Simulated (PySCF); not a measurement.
The aim was a calculation of technetium atom (Tc), sextet (all electrons, no relativity) with PySCF with TPSS/3-21G.

Input for PySCF:
```python
from pyscf import gto, scf, dft

mol = gto.M(
    atom='''
Tc    0.00000000    0.00000000    0.00000000
''',
    basis='3-21g',
    spin=5,
    verbose=4,
)

mf = dft.UKS(mol)
mf.xc = 'tpss'
mf.kernel
print('E =', mf.e_tot)
```

What the program printed (banner, timings and long lists left out):

```
PySCF version 2.14.0

[INPUT] verbose = 4
[INPUT] num. atoms = 1
[INPUT] num. electrons = 43
[INPUT] charge = 0
[INPUT] spin (= nelec alpha-beta = 2S) = 5
[INPUT] symmetry False subgroup None
[INPUT] Mole.unit = angstrom
[INPUT] Symbol           X                Y                Z      unit          X                Y                Z       unit  Magmom
[INPUT]  1 Tc     0.000000000000   0.000000000000   0.000000000000 AA    0.000000000000   0.000000000000   0.000000000000 Bohr   0.0

nuclear repulsion = 0
number of shells = 14
number of NR pGTOs = 81
number of NR cGTOs = 36
basis = 3-21g
ecp = {}
E = 0
```

**Question.** Find the mistake and give the fix.

**Answer.** mf.kernel was named but not called. No SCF is run; the script ends without an error and prints an energy of 0. Mend: mf.kernel().
```diff
 mf.xc = 'tpss'
-mf.kernel
-print('E =', mf.e_tot)
+mf.kernel()
```
The mended run converges to -4186.80306 Eh, on a non-spherical sextet with split 4d levels, not the spherical 4d⁵5s² (⁶S) ground state of the real atom.
